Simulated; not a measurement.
Values are calculated unless marked as measured or tabulated.
Code: a radial shooting solver on a logarithmic mesh with Libxc functionals. Model: non-relativistic Kohn-Sham, PBE, spin-polarised, spherical densities, point nucleus; open shells are filled with parallel spins first (spin-orbit coupling, left out, can overturn this in heavy ions). Each species is in its NIST ground configuration. Rank K3+, Cs3+, Rb3+, Fr3+ by Delta-SCF ionisation energy (eV), largest first.

Answer. K3+ 60.659, Rb3+ 51.609, Cs3+ 43.486, Fr3+ 40.070.

Run times: 8 timed runs behind this needed 0.08 to 0.23 s of wall time each (median 0.15 s), on one thread (processor not recorded).
